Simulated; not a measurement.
The gradient vanishes at this geometry of CH2I2, reached from a start meant as diiodomethane. On the way one C–I bond broke and the freed iodine settled on the other iodine, giving H2C–I···I.

```xyz
5

I     -0.9695     1.0981    -0.5134
C     -0.3879    -0.8020    -0.1078
I      1.8411     2.2398     0.6353
H      0.5885    -0.9346     0.3321
H     -1.0722    -1.6011    -0.3463
```
Charge 0, spin multiplicity 3.

Task: Minimum or saddle, according to PBE0/def2-TZVP with def2 ECPs, unrestricted?

Result: Minimum. Vibrational wavenumbers (cm⁻¹): 73, 92, 156, 212, 635, 848 (the lowest ones). At this level the state lies 207.4 kJ/mol above the end found at multiplicity 1, which is intact diiodomethane. At this point <S²> = 2.01. Spin–orbit coupling is left out, which matters for heavy atoms.
